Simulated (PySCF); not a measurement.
C3H7NSi, SMILES CC1=NC[SiH2]1. Atoms are numbered in the order given.

```xyz
12

C     -0.2326     2.1863     0.0000
C      0.0363     0.7258     0.0000
N      1.2217     0.2187     0.0000
C      1.0147    -1.2480     0.0000
Si    -0.8670    -0.9383     0.0000
H      0.7154     2.7441     0.0000
H     -0.8235     2.4733    -0.8846
H     -0.8235     2.4733     0.8846
H      1.4682    -1.7172     0.8881
H      1.4682    -1.7172    -0.8881
H     -1.6641    -1.3174     1.2100
H     -1.6641    -1.3174    -1.2100
```

Geometry optimised at PBE0-D3(BJ)/def2-SVP. This is a generated structure with no PubChem entry under its InChIKey; it may be hypothetical.

The numbers are results of PBE/def2-TZVP (PySCF), not measurements.

ESP charges are fitted to the potential on shells at 1.4 to 2.0 van der Waals radii. Atomic charges (e):

| atom | Löwdin | IAO | ESP fit | meta-Löwdin | Mulliken |
|---|---|---|---|---|---|
| C1 | -0.30 | -0.45 | -0.64 | -0.36 | -0.35 |
| C2 | -0.35 | -0.07 | 0.56 | -0.05 | -0.02 |
| N3 | 0.13 | -0.27 | -0.53 | -0.23 | -0.11 |
| C4 | -0.39 | -0.43 | 0.04 | -0.34 | -0.20 |
| Si5 | 0.30 | 0.63 | 0.01 | 0.49 | 0.11 |
| H6 | 0.13 | 0.16 | 0.17 | 0.13 | 0.12 |
| H7 | 0.14 | 0.16 | 0.16 | 0.13 | 0.13 |
| H8 | 0.14 | 0.16 | 0.16 | 0.13 | 0.13 |
| H9 | 0.13 | 0.16 | 0.07 | 0.13 | 0.11 |
| H10 | 0.13 | 0.16 | 0.07 | 0.13 | 0.11 |
| H11 | -0.03 | -0.11 | -0.04 | -0.08 | -0.02 |
| H12 | -0.03 | -0.11 | -0.04 | -0.08 | -0.02 |

Computed Mayer and Wiberg (Löwdin basis) orders of the bonds:
```tsv
bond	Mayer	Wiberg
C1–C2	0.96	1.35
C2–N3	1.88	2.11
N3–C4	0.96	1.29
C2–Si5	1.00	1.04
C4–Si5	0.99	1.11
C1–H6	0.96	0.88
C1–H7	0.95	0.88
C1–H8	0.95	0.88
C4–H9	0.94	0.88
C4–H10	0.94	0.88
Si5–H11	0.92	0.93
Si5–H12	0.92	0.93
```
